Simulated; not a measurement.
A set of 12 reactions (group exchange), with CCSD(T)/CBS values in kJ/mol:

| reaction | ΔE |
| --- | --- |
| `CC#CC#CC` + GeH₄ → `CC#[C][GeH3]` + `C#CC` | -12.9 |
| `[SiH3][O][InH][Br]` + CH₄ → `[CH3][InH][O][SiH3]` + HBr | 157.8 |
| `N[SiH](O)Br` + CH₄ → `C[SiH](N)Br` + H₂O | 103.1 |
| `CC(=N)[SeH]` + `C#C` → `C#C[SeH]` + `CC=N` | 24.7 |
| `[SiH3][GeH2][SiH2][GeH2][SiH2][GeH3]` + GeH₄ → `[SiH3][GeH2][SiH2][GeH2][GeH3]` + `[SiH3][GeH3]` | -5.8 |
| `FB[SiH2][SiH3]` + `[SiH3][SnH3]` → `F[BH][SnH2][SiH3]` + `[SiH3][SiH3]` | -10.5 |
| `[SiH3][GeH2][SiH2][GeH2][SiH2][GeH3]` + `[SiH3][GeH3]` → `[SiH3][GeH2][SiH2][GeH2][SiH3]` + `[GeH3][SiH2][GeH3]` | 3.7 |
| `FCNC[SiH3]` + `CCCl` → `CC(Cl)CF` + `NC[SiH3]` | 0.5 |
| `C[SiH2][AlH][SnH3]` + `COCS` → `SC[O][SnH3]` + `[CH3][AlH][SiH2]C` | -58.5 |
| `BB(O)Br` + CH₄ → `BB(C)O` + HBr | 104.2 |
| `C[SiH]1[SiH2]S1` + `C/C=C/CC` → `C/C=C/C(C)C` + `[SiH2]1[SiH2]S1` | 42.5 |
| `C[SiH2][AlH][SnH3]` + `C=COC` → `C=CO[SiH2]C` + `[CH3][AlH][SnH3]` | -168.6 |

Calculated with an electronic-structure code (gas phase, PBE0-D4/def2-TZVP geometries, no zero-point term in ΔE). CCSD(T)/CBS adds triple-zeta CCSD(T) − MP2 to the extrapolated MP2 energy (def2 sets, frozen cores). This one scheme is used for every species. Double bonds are as drawn, so ΔE can hold a change between cis and trans. DFT in def2-TZVPP. B3LYP here is the variant with VWN-RPA as its local correlation; programs differ in this. Elements past krypton have def2 core potentials. For Br, Ge, In, Se, Sn outer-core shells are correlated without core-valence functions, which leaves a few kJ/mol of doubt a bond. Scalar relativity is left out up to krypton. One conformer a species, not always the lowest.

Task: Give the mean, mean absolute and largest difference (level minus CCSD(T)/CBS, kJ/mol) for: r2SCAN-D4, PBE0-D4, ωB97X-V, ωB97M-V, B2PLYP, r2SCAN, PBE0, B3LYP, SCS-MP2/def2-TZVPP, CCSD/def2-TZVPP, HF/def2-QZVPP, SCS-MP2/def2-QZVPP, HF/CBS(def2), CCSD/CBS(def2). (Estimate.)

Result: The calculation gave: 
```csv
level,mean,mean absolute,largest
r2SCAN-D4,5.5,5.8,27.2
PBE0-D4,5.7,7.1,23.2
ωB97X-V,1.5,3.3,6.9
ωB97M-V,0.0,2.3,-4.8
B2PLYP,2.0,4.6,14.2
r2SCAN,5.3,6.1,27.1
PBE0,5.0,8.1,23.6
B3LYP,3.5,7.8,23.2
SCS-MP2/def2-TZVPP,-1.1,2.6,6.3
CCSD/def2-TZVPP,-0.7,3.5,7.3
HF/def2-QZVPP,1.0,10.0,25.3
SCS-MP2/def2-QZVPP,-1.3,2.8,-9.1
HF/CBS(def2),0.9,10.0,25.2
CCSD/CBS(def2),-0.7,1.8,-3.8
```

The largest T1 diagnostic in the set is 0.015, for `FB[SiH2][SiH3]` (customary mark 0.02).

CCSD(T)/CBS is a level of theory with its own doubt, and the functionals carry their triple-zeta basis error, so these figures describe this set and don't rank the functionals.

Wall-clock times of runs on species here (2 to 20 atoms): PBE0-D4/def2-TZVPP single point (41 runs), 0.2 to 23 s each on 2 to 6 threads, plus one NVIDIA H100 GPU for 5 of the runs; wB97X-V/def2-TZVPP single point (41 runs), 0.5 to 23 s each on 2 to 6 threads, plus one NVIDIA H100 GPU for 5 of the runs; MP2/def2-QZVPP single point (34 runs), 3.9 to 40 s each on 2 to 6 threads, plus one NVIDIA H100 GPU for 6 of the runs; PBE0-D4/def2-TZVP vibrational analysis (32 runs), 0.8 s to 6.8 min each on 2 to 4 threads, plus one NVIDIA H100 GPU for one of the runs. They ran on various AMD EPYC, Arm Neoverse and Intel Xeon processors (where recorded). Some hosts and some GPUs were shared, so the times are rough. The program was a development build.
